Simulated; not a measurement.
Consider the cleavage of the Si–Si bond: `F[SiH2][SiH](F)F` + `C[NH][GeH3]` → `C[N]([GeH3])[SiH2]F` + `F[SiH2]F`.

Gas-phase electronic energies from the program, PBE0-D4/def2-TZVP geometries. CBS: MP2 limit from def2 TZ/QZ plus the TZ coupled-cluster correction, frozen cores. This one scheme is used for every species. DFT in def2-TZVPP. HSE06 is defined as in plane-wave codes. For Ge outer-core shells are correlated without core-valence functions, which leaves a few kJ/mol of doubt a bond. Scalar relativity is left out up to krypton. Each species was taken in one conformer, which may not be the lowest.

CCSD(T)/CBS gives -113.2 kJ/mol.

(1) Another level gave -106.0 kJ/mol. Which?
A. ωB97M-V/def2-TZVPP
B. B97M-V/def2-TZVPP
C. HSE06/def2-TZVPP
D. r2SCAN0/def2-TZVPP

Largest T1 diagnostic among the species: 0.012.

## Answers

(1) D. r2SCAN0 -106.0, ωB97M-V -113.3, HSE06 -92.2, B97M-V -101.7 kJ/mol.

At CCSD(T), def2-SVP lies −3.3 kJ/mol from the extrapolated value and def2-TZVPP −2.6 kJ/mol. From r2SCAN to r2SCAN0 (25 % exact exchange), in def2-TZVPP and without D4, ΔE moves by −4.0 kJ/mol. Leaving LDA and LC-ωPBE aside and taking each functional with its dispersion term where it has one, the values, not all of them listed here, spread over 25.2 kJ/mol, from ωB97M-V to PBE-D4. LDA lies −13.6 kJ/mol from PBE without D4.

CCSD(T)/CBS has its own doubt, a few kJ/mol and more with outer-core shells, so smaller differences from it don't rank the levels.

Wall-clock times of runs on species here (5 to 13 atoms): LC-wPBE/def2-TZVPP single point (3 runs), 0.55 to 16 s each on 2 to 4 threads, plus one NVIDIA H100 GPU for one of the runs; PBE0-D4/def2-TZVP vibrational analysis (4 runs), 4.1 s to 2.8 min each on 2 to 4 threads, plus one NVIDIA H100 GPU for one of the runs. They ran on AMD EPYC 7B13 or Arm Neoverse V2 (where recorded). Some hosts and some GPUs were shared, and the program was a development build.
